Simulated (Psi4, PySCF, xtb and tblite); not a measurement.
Relaxed torsion scan: SMILES CCc1ccccc1N. Scanned: dihedral C1–C2–C3–C4; all other coordinates were relaxed at GFN2-xTB. Points at φ and −φ are mirror images. Heavy atoms are numbered in the order of the SMILES CCc1ccccc1N, hydrogens after them in the order of the atoms that carry them; the mirror image has the same energies with the sign of each dihedral reversed.

Levels of theory: B3LYP-D3(BJ)/def2-SVP // GFN2-xTB (Psi4); RMP2/6-31G* = restricted MP2 (frozen core)/6-31G*, spherical d // GFN2-xTB in PySCF 2.14.0; GFN2-xTB (xtb and tblite).

Energies in kJ/mol, each method relative to its own lowest point.

| φ / ° | B3LYP-D3(BJ)/def2-SVP | RMP2/6-31G* | GFN2-xTB |
|---|---|---|---|
| -165 | 25.5 | 28.0 | 23.2 |
| -150 | 21.9 | 23.2 | 19.3 |
| -135 | 12.3 | 11.9 | 11.3 |
| -120 | 3.4 | 3.0 | 3.1 |
| -105 | 0.0 | 0.0 | 0.0 |
| -90 | 1.9 | 2.1 | 1.1 |
| -75 | 5.4 | 4.7 | 3.5 |
| -60 | 9.3 | 9.0 | 7.1 |
| -45 | 9.3 | 8.5 | 9.1 |
| -30 | 6.4 | 6.0 | 7.9 |
| -15 | 3.2 | 3.7 | 6.1 |
| 0 | 2.2 | 3.6 | 5.6 |
| 15 | 3.2 | 3.7 | 6.1 |
| 30 | 6.4 | 6.0 | 7.9 |
| 45 | 9.3 | 8.5 | 9.1 |
| 60 | 9.3 | 9.0 | 7.1 |
| 75 | 5.4 | 4.7 | 3.5 |
| 90 | 1.9 | 2.1 | 1.1 |
| 105 | 0.0 | 0.0 | 0.0 |
| 120 | 3.4 | 3.0 | 3.1 |
| 135 | 12.3 | 11.9 | 11.3 |
| 150 | 21.9 | 23.2 | 19.3 |
| 165 | 25.5 | 28.0 | 23.2 |
| 180 | 25.9 | 29.0 | 24.5 |
